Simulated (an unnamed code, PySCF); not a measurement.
Species: BF2, charge -1, multiplicity 1. 
Coordinates optimised at B3LYP-D3(BJ)/def2-TZVP (unnamed code):
```xyz
3

B      0.3184    -0.5604    -0.1431
F      0.2368     0.0722     1.0908
F     -0.4137     0.2392    -1.0114
```
Charge -1, spin multiplicity 1.

Total electronic energies in hartree. Correlated levels leave the core frozen; radicals and triplets are spin-unrestricted; no spin-orbit term is included. Non-relativistic. CBS(X,Y): correlation extrapolated as X^-3; Hartree-Fock from the larger set.

In the largest basis the Hartree-Fock reference is not the lowest determinant (it is unstable), so HF and MP2 rows are strained. 

| level | program | energy (Eh) |
|---|---|---|
| M06-L-D4/def2-TZVPD | PySCF + dftd4 | -224.65868 |
| r2SCAN/def2-TZVPD | unnamed code | -224.60724 |
| PBE0/6-31G* | unnamed code | -224.32303 |
| SCS-MP2/6-31G | unnamed code | -223.80547 |
| SCS-MP2/6-31G* | unnamed code | -223.97233 |
| SCS-MP2/aug-cc-pVDZ | unnamed code | -224.11727 |
| SCS-MP2/cc-pVQZ | unnamed code | -224.36091 |
| CCSD/STO-3G | unnamed code | -220.31144 |
| CCSD(T)/CBS(aug-cc-pVTZ,aug-cc-pVQZ) | unnamed code | -224.4462 |

Totals of different functionals don't rank their quality; only differences between species are comparable.
